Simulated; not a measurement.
Program: an electronic-structure code. Geometries: PBE0-D4/def2-TZVP. ΔE: electronic, gas phase. CCSD(T)/CBS is the MP2 limit (def2-TZVPP, def2-QZVPP) plus CCSD(T) − MP2 in def2-TZVPP, frozen cores. Functionals use def2-TZVPP. B3LYP here is the variant with VWN-RPA as its local correlation; programs differ in this. For As outer-core shells are correlated without core-valence functions, which leaves a few kJ/mol of doubt a bond. Scalar relativity is left out up to krypton. Each species was taken in one conformer, which may not be the lowest. Close contacts that the SMILES don't draw, and that count in the energies: Cl···B 2.33 Å in `B[Si](O)([SiH3])Cl`.

`B[Si](O)([SiH3])Cl` + `[SiH3]C[AsH2]` → `B[AsH]C[SiH3]` + `O[SiH]([SiH3])Cl`  (cleavage of the B–Si bond)

**Question.** Is it downhill or uphill in electronic energy at CCSD(T)/CBS, and by how much? (An estimate is asked.)

**Answer.** The calculation gave: Downhill: ΔE = -14.2 kcal/mol.

**Question.** What do these levels give: B3LYP-D4, ωB97X-V, B3LYP, HF/def2-QZVPP, MP2/def2-QZVPP, SCS-MP2/def2-QZVPP? (An estimate is asked.)

**Answer.** Computed: B3LYP-D4 -12.3, ωB97X-V -12.9, B3LYP -12.5, HF/def2-QZVPP -19.9, MP2/def2-QZVPP -15.0, SCS-MP2/def2-QZVPP -15.4 kcal/mol.

Largest T1 diagnostic among the species: 0.014.

From PBE to PBE0 (25 % exact exchange), in def2-TZVPP and without D4, ΔE moves by −2.3 kcal/mol. In def2-TZVPP, CCSD(T) changes the Hartree–Fock value by +6.1 kcal/mol (the triples alone add +1.1 kcal/mol) and MP2 changes it by +5.1 kcal/mol.

Wall-clock times of runs on species here (9 to 12 atoms): PBE0-D4/def2-TZVPP single point (4 runs), 3 to 6 s each on 2 to 4 threads; wB97X-V/def2-TZVPP single point (4 runs), 8 to 14 s each on 2 to 4 threads; PBE0-D4/def2-TZVP relaxation (4 runs), 27 s to 2.7 min each on 2 to 4 threads; PBE0-D4/def2-TZVP vibrational analysis (2 runs), 3.2 to 3.5 min each on 2 threads. They ran on Arm Neoverse V1 or Arm Neoverse V2 (where recorded). Some hosts were shared, and the program was a development build.
